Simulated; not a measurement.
Values are calculated unless marked as measured or tabulated.
Ionisation ladder of ruthenium, from Ru XXIII to Ru XLIV. Each ion is in the ground configuration listed by NIST, and IE = E(next ion) - E(this ion), with E = 0 for the bare nucleus. Code: a radial shooting solver on a logarithmic mesh with Libxc functionals. Model: scalar-relativistic Kohn-Sham, exchange-only LDA, spin-polarised, spherical densities, point nucleus; open shells are filled with parallel spins first (spin-orbit coupling, left out, can overturn this in heavy ions).

species     configuration  IE, Delta-SCF (eV)  -e(HOMO) (eV)     HOMO  IE, NIST (eV)       kind  error (eV)
Ru XXIII         [Ar] 3d4              1047.5         1015.1    3d up           1048     theory        -0.5
Ru XXIV          [Ar] 3d3              1113.7         1080.6    3d up           1115     theory        -1.3
Ru XXV           [Ar] 3d2              1181.0         1147.4    3d up           1187     theory        -6.0
Ru XXVI          [Ar] 3d1              1249.4         1215.3    3d up           1253     theory        -3.6
Ru XXVII             [Ar]              1455.6         1425.1       3p           1447  semi-emp.        +8.6
Ru XXVIII    [Ne] 3s2 3p5              1517.4         1487.0  3p down           1507  semi-emp.       +10.7
Ru XXIX      [Ne] 3s2 3p4              1578.7         1548.7  3p down           1577  semi-emp.        +1.7
Ru XXX       [Ne] 3s2 3p3              1660.3         1628.4    3p up           1659  semi-emp.        +1.3
Ru XXXI      [Ne] 3s2 3p2              1725.0         1693.1    3p up           1743  semi-emp.       -18.0
Ru XXXII     [Ne] 3s2 3p1              1789.0         1757.5    3p up           1794  semi-emp.        -5.0
Ru XXXIII        [Ne] 3s2              1944.7         1917.2       3s           1949  semi-emp.        -4.3
Ru XXXIV         [Ne] 3s1              2014.9         1987.1    3s up         2013.0  semi-emp.        +1.9
Ru XXXV              [Ne]              4793.7         4705.7       2p           4758  semi-emp.       +35.7
Ru XXXVI     [He] 2s2 2p5              4971.7         4884.1  2p down           4939  semi-emp.       +32.7
Ru XXXVII    [He] 2s2 2p4              5147.2         5061.4  2p down           5136  semi-emp.       +11.2
Ru XXXVIII   [He] 2s2 2p3              5389.5         5296.8    2p up           5330  semi-emp.       +59.5
Ru XXXIX     [He] 2s2 2p2              5576.7         5484.3    2p up           5647  semi-emp.       -70.3
Ru XL        [He] 2s2 2p1              5761.0         5670.6    2p up           5861  semi-emp.      -100.0
Ru XLI           [He] 2s2              6129.4         6062.1       2s           6137  semi-emp.        -7.6
Ru XLII          [He] 2s1              6310.6         6242.2    2s up         6311.7     theory        -1.1
Ru XLIII             [He]               26228          25954       1s        26229.9     theory        -2.1
Ru XLIV               1s1               27002          26725    1s up        27033.6     theory       -31.4

Reference values: NIST Atomic Spectra Database (exp. = measured, semi-emp. = semi-empirical, theory = theoretical value adopted there). Errors are taken from the NIST values before rounding. The ionisation energy per charge of the ion left behind rises most, in proportion, at Ru XLIII ([He]), from 150.25 to 609.95 eV. Against the entries that are not theoretical the mean signed error is 0.0 % and the largest -1.7 %. Open shells are spherical and high-spin; term and fine-structure splittings are not resolved. Nuclear size, the Breit interaction and QED, all absent here, shift the 1s and 2s values of heavy ions.

Cost: 22 timed runs behind this took 0.02 to 0.15 s of wall time each (median 0.08 s), on one thread (processor not recorded).
